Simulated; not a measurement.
Consider the cleavage of the Si–Si bond: `C[SiH](S)[SiH2][AlH2]` + H₂Se → `C[SiH](S)[SeH]` + `[AlH2][SiH3]`.

Gas-phase electronic energies from the program, PBE0-D4/def2-TZVP geometries. CCSD(T)/CBS adds triple-zeta CCSD(T) − MP2 to the extrapolated MP2 energy (def2 sets, frozen cores). This one scheme is used for every species. Functionals use def2-TZVPP. B3LYP here is the variant with VWN-RPA as its local correlation; programs differ in this. For Se outer-core shells are correlated without core-valence functions, which leaves a few kJ/mol of doubt a bond. Scalar relativity is left out up to krypton. One conformer a species, not always the lowest. Close contacts that the SMILES don't draw, and that count in the energies: Al···S 2.52 Å in `C[SiH](S)[SiH2][AlH2]`.

| level | ΔE (kJ/mol) | difference from CCSD(T)/CBS |
| --- | --- | --- |
| PBE-D4 | 7.6 | 21.7 |
| PBE0-D4 | 2.4 | 16.5 |
| B3LYP-D4 | -13.1 | 1.0 |
| ωB97X-V | -11.2 | 2.9 |
| ωB97M-V | -9.9 | 4.2 |
| PBE | 1.2 | 15.3 |
| r2SCAN | -3.7 | 10.4 |
| PBE0 | -3.4 | 10.7 |
| B3LYP | -23.4 | -9.3 |
| HF/def2-TZVPP | -49.9 | -35.8 |
| SCS-MP2/def2-TZVPP | -21.7 | -7.6 |
| CCSD(T)/def2-TZVPP | -10.3 | 3.8 |
| HF/def2-QZVPP | -50.7 | -36.6 |
| MP2/def2-QZVPP | -18.1 | -4.0 |
| MP2/CBS(def2) | -19.4 | -5.3 |
| CCSD/CBS(def2) | -20.7 | -6.6 |
| CCSD(T)/CBS | -14.1 | 0 |

Largest T1 diagnostic among the species: 0.013.

In def2-TZVPP, CCSD(T) changes the Hartree–Fock value by +39.5 kJ/mol (the triples alone add +6.7 kJ/mol) and MP2 changes it by +34.2 kJ/mol. The D4 term adds +10.3 kJ/mol with B3LYP and +5.8 kJ/mol with PBE0; it sums over pairs of atoms, weighted by their polarisabilities, and B3LYP, whose exchange is more repulsive, gets the larger term. From PBE to PBE0 (25 % exact exchange), in def2-TZVPP and without D4, ΔE moves by −4.6 kJ/mol.

CCSD(T)/CBS has its own doubt, a few kJ/mol and more with outer-core shells, so smaller differences from it don't rank the levels.

Wall-clock times of runs on species here (3 to 14 atoms): PBE-D4/def2-TZVPP single point (4 runs), 0.8 to 3.6 s each; B3LYP-D4/def2-TZVPP single point (4 runs), 0.81 to 8 s each; PBE0-D4/def2-TZVP relaxation (4 runs), 3.7 to 40 s each; CCSD(T)/def2-TZVPP single point (4 runs), 1.4 s to 14 min each. They ran on 2 to 4 threads of various AMD EPYC and Arm Neoverse processors (where recorded). Some hosts were shared, and the program was a development build.
